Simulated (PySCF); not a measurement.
Calculation: PySCF 2.14.0 with PBE-D3(BJ)/def2-TZVP // r2SCAN-D4/def2-SVP. All species are isolated molecules in the gas phase. 

Reference species: [Ag(CO)(H)] (neutral, multiplicity 1).

```json
{
 "HOMO–LUMO gap": "2.53 eV",
 "HOMO": "-5.89 eV",
 "dipole_moment": "3.40 D"
}
```

After one change: the HOMO–LUMO gap rises by 0.82 eV; the HOMO falls by 0.75 eV; the dipole moment increases by 5.40 D.

Q: Name the change that produced these shifts. The new species is one of these.
(A) [Ag(CNH)(H)]
(B) [Ag(C2H4)(CN)]
(C) [Ag(NH3)(Cl)]
(D) [Ag(CO)(CN)]

A: B, [Ag(C2H4)(CN)]
